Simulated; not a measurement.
Consider the ligand exchange at the Si–C bond: `O[SiH](F)C[SiH3]` + `[NH2][AlH][SeH]` → `[SiH3][NH][AlH][SeH]` + `C[SiH](O)F`.

Calculated with an electronic-structure code (gas phase, PBE0-D4/def2-TZVP geometries, no zero-point term in ΔE). CBS: MP2 limit from def2 TZ/QZ plus the TZ coupled-cluster correction, frozen cores. For Se outer-core shells are correlated without core-valence functions, which leaves a few kJ/mol of doubt a bond. Scalar relativity is left out up to krypton. One conformer a species, not always the lowest.

```csv
level,ΔE (kJ/mol)
HF/def2-TZVPP,-60.5
CCSD/def2-TZVPP,-54.1
```

Problem. What does CCSD(T)/CBS give? (An estimate is asked.)

Solution. The calculation gave: -53.2 kJ/mol. The listed levels differ from it by -7.3, -0.9 kJ/mol.

Largest T1 diagnostic among the species: 0.011.

In def2-TZVPP, CCSD(T) changes the Hartree–Fock value by +7.0 kJ/mol (the triples alone add +0.6 kJ/mol) and MP2 changes it by +5.4 kJ/mol.

CCSD(T)/CBS has its own doubt, a few kJ/mol and more with outer-core shells, so smaller differences from it don't rank the levels.

Wall-clock times of runs on species here (7 to 12 atoms): PBE0-D4/def2-TZVPP single point (4 runs), 2.1 to 5.5 s each on 2 to 4 threads; PBE0-D4/def2-TZVP vibrational analysis (2 runs), 73 s to 1.8 min each on 2 threads. They ran on various Arm Neoverse and Intel Xeon processors (where recorded). Some hosts were shared, and the program was a development build.
